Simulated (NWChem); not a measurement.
System: CH3BO; SMILES of its parts B.[C-]#[O+]

The following NWChem deck was run.

```
start job
memory heap 200 mb stack 900 mb global 1100 mb
geometry units angstroms noautoz
  B      0.000000     0.000000    -1.325619
  H     -0.260104    -1.157116    -1.650001
  H     -0.872040     0.803815    -1.650001
  H      1.132144     0.353302    -1.650001
  O      0.000000     0.000000     1.335127
  C      0.000000     0.000000     0.186452
end
basis spherical
  * library 6-31g*
end
dft
  xc r2scan
  iterations 150
  grid coarse
end
task dft gradient
```

Parts of the log:

```
             Northwest Computational Chemistry Package (NWChem) 7.3.0
             --------------------------------------------------------

 C3V symmetry detected

                             Geometry "geometry" -> ""
                             -------------------------

 Output coordinates in angstroms (scale by  1.889725989 to convert to a.u.)

  No.       Tag          Charge          X              Y              Z
 ---- ---------------- ---------- -------------- -------------- --------------
    1 B                    5.0000     0.00000000     0.00000000    -1.33569309
    2 H                    1.0000     0.83862151     0.83862151    -1.66007509
    3 H                    1.0000     0.30695678    -1.14557828    -1.66007509
    4 H                    1.0000    -1.14557828     0.30695678    -1.66007509
    5 O                    8.0000     0.00000000     0.00000000     1.32505291
    6 C                    6.0000     0.00000000     0.00000000     0.17637791

 Effective nuclear repulsion energy (a.u.)      56.1068151576

      Symmetry information
      --------------------

 Group name             C3v
 Group number             17
 Group order               6
 No. of unique centers     4

                                 NWChem DFT Module
                                 -----------------

 Summary of "ao basis" -> "ao basis" (spherical)
 ------------------------------------------------------------------------------
       Tag                 Description            Shells   Functions and Types
 ---------------- ------------------------------  ------  ---------------------
 B                           6-31g*                  6       14   3s2p1d
 H                           6-31g*                  2        2   2s
 O                           6-31g*                  6       14   3s2p1d
 C                           6-31g*                  6       14   3s2p1d

      Symmetry analysis of basis
      --------------------------

        a1         20
        a2          0
        e          28

  Rotation of axis

            General Information
            -------------------
          SCF calculation type: DFT
          Wavefunction type:  closed shell.
          No. of atoms     :     6
          No. of electrons :    22
           Alpha electrons :    11
            Beta electrons :    11
          Charge           :     0
          Spin multiplicity:     1
          Use of symmetry is: on ; symmetry adaption is: on
          Maximum number of iterations: 150
          AO basis - number of functions:    48
                     number of shells:    24
          Convergence on energy requested:  1.00D-06
          Convergence on density requested:  1.00D-05
          Convergence on gradient requested:  5.00D-04

              XC Information
              --------------
                      r^2SCAN Method XC Functional
               r^2SCAN metaGGA Exchange Functional  1.000
                     r^2SCAN Correlation Potential  1.000

             Grid Information
             ----------------
          Grid used for XC integration:  coarse
          Radial quadrature: Mura-Knowles
          Angular quadrature: Lebedev.
          Tag              B.-S. Rad. Rad. Pts. Rad. Cut. Ang. Pts.
          ---              ---------- --------- --------- ---------
          B                   0.85       35           7.0       302
          H                   0.35       35           8.0       302
          O                   0.60       35           8.0       302
          C                   0.70       35           7.0       302
          Grid pruning is: on
          Number of quadrature shells:   140
          Spatial weights used:  Erf1

      Superposition of Atomic Density Guess
      -------------------------------------

 Sum of atomic energies:        -138.43539249

      Non-variational initial energy
      ------------------------------

 Total energy =    -139.651762
 1-e energy   =    -298.286123
 2-e energy   =     102.527546
 HOMO         =      -0.403649
 LUMO         =       0.020025

      Symmetry analysis of molecular orbitals - initial
      -------------------------------------------------

  Numbering of irreducible representations:

     1 a1          2 a2          3 e

  Orbital symmetries:

     1 a1          2 a1          3 a1          4 a1          5 a1
     6 a1          7 e           8 e           9 a1         10 e
    11 e          12 e          13 e          14 a1         15 a1
    16 e          17 e          18 a1         19 e          20 e
    21 a1

[...]

                         DFT ENERGY GRADIENTS

    atom               coordinates                        gradient
                 x          y          z           x          y          z
   1 B       0.000000   0.000000  -2.524094    0.000000  -0.000000   0.006678
   2 H       1.584765   1.584765  -3.137087    0.004800   0.004800  -0.002108
   3 H       0.580064  -2.164829  -3.137087    0.001757  -0.006557  -0.002108
   4 H      -2.164829   0.580064  -3.137087   -0.006557   0.001757  -0.002108
   5 O       0.000000   0.000000   2.503987    0.000000   0.000000   0.007278
   6 C       0.000000   0.000000   0.333306    0.000000   0.000000  -0.007633
```

Level: r2SCAN/6-31G* (spherical d). Coordinates come from a PBE-D3(BJ)/def2-SVP optimisation.
